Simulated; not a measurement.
Species: Cu3+. Configuration: [Ar] 3d7.5 4s0.5 (fractional occupations, a model configuration).

Method: Dirac Kohn-Sham, revPBE, spin-unpolarised, spherical densities, point nucleus; open shells fill j = l - 1/2 first; computed with a radial shooting solver on a logarithmic mesh with Libxc functionals.

Energy parts (hartree):
| part | energy |
|---|---|
| total | -1652.27182 |
| kinetic | 1681.12664 |
| electron-nucleus | -3935.06997 |
| Hartree | 667.86349 |
| exchange-correlation | -66.19199 |

Orbitals (lengths in bohr, moments of r in powers of bohr; <r^-3> diverges for s and p1/2; r(90%) holds 90 % of the orbital's charge):
orbital  occ.  eigenvalue (hartree)  r(90%)  <r^-3>  small-component weight
1s1/2       2             -327.0999  0.0931       -                1.09e-02
2s1/2       2             -40.96219   0.364       -                2.07e-03
2p1/2       2             -36.10953   0.335       -                2.05e-03
2p3/2       4             -35.35687   0.339   684.6                2.02e-03
3s1/2       2              -6.06558    1.05       -                4.67e-04
3p1/2       2              -4.54997    1.11       -                4.22e-04
3p3/2       4              -4.45143    1.13   90.32                4.14e-04
3d3/2       4              -1.94642    1.40   9.538                3.04e-04
3d5/2     3.5              -1.93388    1.41   9.327                3.01e-04
4s1/2     0.5              -1.31076    2.99       -                7.47e-05
4p1/2       0              -1.00084    3.47       -                5.77e-05
4p3/2       0              -0.99126    3.50   8.847                5.69e-05
4d3/2       0              -0.58425    4.88  0.7495                3.49e-05
4d5/2       0              -0.58327    4.89  0.7394                3.49e-05

The highest occupied level is 4s1/2 at -35.668 eV. The density falls to 0.001 e/bohr^3 at r = 3.00 bohr. Summed over all electrons, <r^2> = 14.33 bohr^2, which gives a Langevin (diamagnetic) susceptibility term of -11.3 x 10^-6 cm^3/mol.

Timing: the run behind this took 0.13 s on one thread (processor not recorded).
